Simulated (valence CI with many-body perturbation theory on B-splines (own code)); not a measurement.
## Hyperfine factors and g values of Lr XCVIII

Calculated by relativistic CI+MBPT: four valence electrons over a frozen Dirac-Fock core [He], a basis of 11 s, 11 p, 10 d, 8 f, 5 g, 2 h functions for each j, with the one-electron correlation potential Σ1 (screened to all orders), the two-electron term Σ2, the three-electron term Σ3, Breit, model QED; selected single and double excitations, second order for the rest, scaled by the run's own slope (own B-spline code, finite nucleus).

The last digits are not significant, and no measured levels were compared; by estimate large intervals hold to a few tenths of a per cent, small ones and those within an open d or f shell to about a per cent. Among the levels kept, up to 1200 cm⁻¹ of a level comes from second order outside the variational space, and about a tenth of that is noise between levels of different J, which matters for small intervals.

A/g_I is the dipole constant over the nuclear g factor μ/I (μ in nuclear magnetons, uniformly magnetised nucleus), B/Q the quadrupole constant per barn. Both hold the static response of the core; the bare values leave it out. Large factors of s and p1/2 electrons are usually good to 5 to 10 %; those of open d and f shells near neutrality can be off by tens of per cent, and small factors of p3/2, d and f electrons come from cancelling terms and can be off by a factor of two or in sign, in half-filled shells by more. B is blank for J = 1/2, where it vanishes, and for nearly pure S terms. Energies count from the lowest level. Levels with J = 0 are left out.

Levels are named by their leading jj configuration (3d3/2^4 stands for four electrons in 3d with j = 3/2), which in mixed levels can hold well under half, so a name can repeat and another be missing. Letters in brackets count levels of one name in rising energy.

| Level | E (eV) | g | A/g_I (MHz) | A/g_I bare | B/Q (MHz/b) | B/Q bare |
| --- | --- | --- | --- | --- | --- | --- |
| (2s^2 2p1/2 2p3/2) J=1 | 7095 | 1.438 | -1.01e+07 | -1.00e+07 | 2710000 | 2710000 |
| (2s^2 2p1/2 2p3/2) J=2 | 7108 | 1.086 | 1.52e+07 | 1.52e+07 | 5300000 | 5300000 |
| (2s 2p1/2^2 2p3/2) J=2 | 7624 | 1.428 | 3.71e+07 | 3.69e+07 | 5330000 | 5340000 |
| (2s 2p1/2^2 2p3/2) J=1 | 7768 | 1.097 | -3.22e+07 | -3.18e+07 | 2850000 | 2860000 |
| (2s^2 2p3/2^2) J=2 | 14285 | 1.259 | 2550000 | 2600000 | 118000 | 118000 |
| (2s 2p1/2 2p3/2^2) J=2 [a] | 14690 | 1.514 | 2.43e+07 | 2.42e+07 | 368000 | 368000 |
| (2s 2p1/2 2p3/2^2) J=3 | 14733 | 1.248 | 3.42e+07 | 3.40e+07 | -7530 | -7590 |
| (2s 2p1/2 2p3/2^2) J=1 [a] | 14896 | 1.277 | -4.19e+07 | -4.14e+07 | -1140000 | -1140000 |
| (2s 2p1/2 2p3/2^2) J=2 [b] | 14896 | 1.002 | -3540000 | -3320000 | -260000 | -260000 |
| (2s 2p1/2 2p3/2^2) J=1 [b] | 14904 | 1.226 | 9.44e+07 | 9.37e+07 | 833000 | 834000 |
| (2p1/2^2 2p3/2^2) J=2 | 15456 | 1.263 | 2400000 | 2520000 | 115000 | 115000 |
| (2s 2p3/2^3) J=2 | 21984 | 1.411 | 3.75e+07 | 3.72e+07 | -5490000 | -5500000 |
| (2s 2p3/2^3) J=1 | 22127 | 1.109 | -3.25e+07 | -3.21e+07 | -2560000 | -2560000 |
| (2p1/2 2p3/2^3) J=1 | 22606 | 1.438 | -1.04e+07 | -1.02e+07 | -2710000 | -2710000 |
| (2p1/2 2p3/2^3) J=2 | 22619 | 1.082 | 1.52e+07 | 1.52e+07 | -5530000 | -5540000 |
| (2s^2 2p1/2 3s) J=1 | 23930 | 1.255 | 4.73e+07 | 4.71e+07 | -25000 | -25000 |
| (2s^2 2p1/2 3p1/2) J=1 | 24072 | 0.587 | 3.50e+07 | 3.49e+07 | -5610 | -5610 |
| (2s 2p1/2^2 3s) J=1 | 24427 | 1.936 | 9.14e+07 | 9.06e+07 | 4790 | 4800 |
| (2s 2p1/2^2 3p1/2) J=1 | 24589 | 1.267 | 7.91e+07 | 7.84e+07 | -8700 | -8710 |
| (2s^2 2p1/2 3p3/2) J=2 | 26209 | 1.115 | 1.40e+07 | 1.39e+07 | 1760000 | 1760000 |
| (2s^2 2p1/2 3p3/2) J=1 | 26212 | 1.489 | -1.23e+07 | -1.23e+07 | 889000 | 889000 |
| (2s^2 2p1/2 3d3/2) J=2 | 26307 | 0.713 | 1.37e+07 | 1.37e+07 | 344000 | 345000 |
| (2s^2 2p1/2 3d3/2) J=1 | 26335 | 0.821 | -1.28e+07 | -1.28e+07 | 168000 | 169000 |
| (2s 2p1/2^2 3p3/2) J=2 | 26709 | 1.448 | 3.44e+07 | 3.41e+07 | 1710000 | 1710000 |
| (2s 2p1/2^2 3p3/2) J=1 | 26724 | 1.148 | -3.45e+07 | -3.41e+07 | 895000 | 896000 |
| (2s^2 2p1/2 3d5/2) J=3 | 26790 | 1.068 | 9050000 | 9030000 | 320000 | 322000 |
| (2s^2 2p1/2 3d5/2) J=2 | 26792 | 1.281 | -7080000 | -7070000 | 319000 | 320000 |
| (2s 2p1/2^2 3d3/2) J=1 | 26812 | 0.480 | -3.49e+07 | -3.46e+07 | 164000 | 165000 |
| (2s 2p1/2^2 3d3/2) J=2 | 26815 | 1.058 | 3.58e+07 | 3.55e+07 | 323000 | 325000 |
| (2s 2p1/2^2 3d5/2) J=3 | 27280 | 1.295 | 2.38e+07 | 2.36e+07 | 315000 | 316000 |
| (2s 2p1/2^2 3d5/2) J=2 | 27303 | 1.043 | -2.34e+07 | -2.32e+07 | 253000 | 255000 |

Run time: the run behind this took 81 s on one thread of Intel Xeon Platinum 8488C (Sapphire Rapids). The host was shared, so the time is rough.
